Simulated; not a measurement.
Computed with an electronic-structure code on PBE0-D4/def2-TZVP structures; ΔE is electronic, products minus reactants. CBS: MP2 limit from def2 TZ/QZ plus the TZ coupled-cluster correction, frozen cores. DFT in def2-TZVPP. B3LYP here is the variant with VWN-RPA as its local correlation; programs differ in this. HSE06 is defined as in plane-wave codes. def2 core potentials past Kr. For Hf, I outer-core shells are correlated without core-valence functions, which leaves a few kJ/mol of doubt a bond. Each species was taken in one conformer, which may not be the lowest.

Reaction (redistribution): `[NH2][Hf]([F])([F])[Cl]` + `ClC[SiH](Cl)I` → `[F][Hf]([F])([Cl])[I]` + `N[SiH](Cl)CCl`

| level | ΔE (kJ/mol) | difference from CCSD(T)/CBS |
| --- | --- | --- |
| PBE-D4 | -49.0 | 6.3 |
| revPBE-D4 | -48.6 | 6.7 |
| BLYP-D4 | -50.8 | 4.5 |
| r2SCAN-D4 | -59.6 | -4.3 |
| B97M-V | -61.6 | -6.3 |
| PBE0-D4 | -54.7 | 0.6 |
| B3LYP-D4 | -55.6 | -0.3 |
| r2SCAN0-D4 | -61.9 | -6.6 |
| HSE06-D4 | -54.7 | 0.6 |
| BHLYP-D4 | -62.0 | -6.7 |
| CAM-B3LYP-D4 | -58.8 | -3.5 |
| ωB97M-V | -57.6 | -2.3 |
| B2PLYP | -60.7 | -5.4 |
| PBE-QIDH | -61.3 | -6.0 |
| PBE | -50.2 | 5.1 |
| revPBE | -47.9 | 7.4 |
| BLYP | -53.1 | 2.2 |
| r2SCAN | -59.8 | -4.5 |
| PBE0 | -55.8 | -0.5 |
| B3LYP | -57.9 | -2.6 |
| r2SCANh | -60.8 | -5.5 |
| r2SCAN0 | -62.2 | -6.9 |
| HSE06 | -55.8 | -0.5 |
| BHLYP | -64.9 | -9.6 |
| CAM-B3LYP | -60.2 | -4.9 |
| LC-ωPBE | -55.6 | -0.3 |
| RPA@PBE/def2-TZVPP | -59.6 | -4.3 |
| HF/def2-SVP | -63.3 | -8.0 |
| MP2/def2-SVP | -51.6 | 3.7 |
| CCSD/def2-SVP | -50.2 | 5.1 |
| CCSD(T)/def2-SVP | -51.1 | 4.2 |
| MP2/def2-TZVPP | -60.8 | -5.5 |
| SCS-MP2/def2-TZVPP | -60.2 | -4.9 |
| CCSD/def2-TZVPP | -61.1 | -5.8 |
| HF/def2-QZVPP | -74.3 | -19.0 |
| MP2/def2-QZVPP | -57.8 | -2.5 |
| SCS-MP2/def2-QZVPP | -57.5 | -2.2 |
| HF/CBS(def2) | -74.4 | -19.1 |
| MP2/CBS(def2) | -54.8 | 0.5 |
| CCSD/CBS(def2) | -55.2 | 0.1 |
| CCSD(T)/CBS | -55.3 | 0 |

Largest T1 diagnostic among the species: 0.015.

From BLYP to BHLYP (50 % exact exchange), in def2-TZVPP and without D4, ΔE moves by −11.8 kJ/mol. In def2-TZVPP, CCSD(T) changes the Hartree–Fock value by +11.8 kJ/mol (the triples alone add −0.2 kJ/mol) and MP2 changes it by +12.3 kJ/mol.

CCSD(T)/CBS has its own doubt, a few kJ/mol and more with outer-core shells, so smaller differences from it don't rank the levels.

Wall times of runs on species here (5 to 10 atoms): BLYP-D4/def2-TZVPP single point (4 runs), 1.6 to 3.2 s each; LC-wPBE/def2-TZVPP single point (3 runs), 2.3 to 3.5 s each; CAM-B3LYP-D4/def2-TZVPP single point (4 runs), 2.9 to 6.5 s each; CCSD(T)/def2-SVP single point (4 runs), 4.3 to 8.5 s each; MP2/def2-QZVPP single point (4 runs), 9 to 25 s each; CCSD(T)/def2-TZVPP single point (4 runs), 2.4 to 4.6 min each. They ran on 4 threads of AMD EPYC 7B13 or Arm Neoverse V2 (where recorded). Some hosts were shared, so the times are rough. The program was a development build.
